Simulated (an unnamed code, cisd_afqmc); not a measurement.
Barrier from H3PO (SMILES OP) to the saddle point below; geometries are wB97X-D3(BJ)/def2-SVP stationary points, and the saddle point found need not be the lowest.
```xyz
5

P     -0.0129     0.0171    -0.5198
O      0.2059     0.3377     0.9952
H     -0.0517    -1.6595    -0.1142
H     -1.4397    -0.2156    -0.7066
H      0.0368    -1.0829     0.6572
```

Quantity: barrier height (electronic, no zero-point energy), in kJ/mol. Open shells are spin-unrestricted; no spin-orbit coupling. AFQMC/CISD: phaseless, guided by CISD from CCSD amplitudes; bars are statistical, one sigma. Outlying blocks are dropped, and bars are widened where a walk drifts. Over all cases where full CI ran beside it in this data, AFQMC minus full CI had a median of +0.1 mEh and passed +0.4 mEh in a tenth of the cases. CBS(X,Y): correlation extrapolated as X^-3, Hartree-Fock from the larger set (Q,5: extrapolated as (X+1)exp(-9√X)). A bracket is a step between two methods taken in the basis named. Functionals run without relativity, which enters their misses. 'core' is core correlation in cc-pwCVTZ (1s frozen past Ne), 'X2C' scalar relativity in cc-pVTZ-DK, both at CCSD(T).

CCSD(T)/CBS(cc-pV(Q+d)Z,cc-pV(5+d)Z) + [AFQMC/CISD - CCSD(T)]/cc-pV(T+d)Z + core + X2C (unnamed code + cisd_afqmc) gives 306.0 ± 1.1 kJ/mol.

Task: What does PBE/def2-TZVPD (unnamed code) give here, and how do the other levels compare?

Result: PBE gives 275.0 kJ/mol, 31.0 kJ/mol below it. Differences of the others: r2SCAN/def2-TZVPD (unnamed code) -13.9; B3LYP/def2-TZVPD (unnamed code) -3.5; PBE0/def2-TZVPD (unnamed code) -5.3; wB97M-V/def2-TZVPD (unnamed code) 0.8; CCSD(T)/CBS(cc-pV(Q+d)Z,cc-pV(5+d)Z) + core + X2C (unnamed code) 1.2 kJ/mol. Nearer than PBE: r2SCAN/def2-TZVPD, B3LYP/def2-TZVPD, PBE0/def2-TZVPD, wB97M-V/def2-TZVPD, CCSD(T)/CBS(cc-pV(Q+d)Z,cc-pV(5+d)Z) + core + X2C.
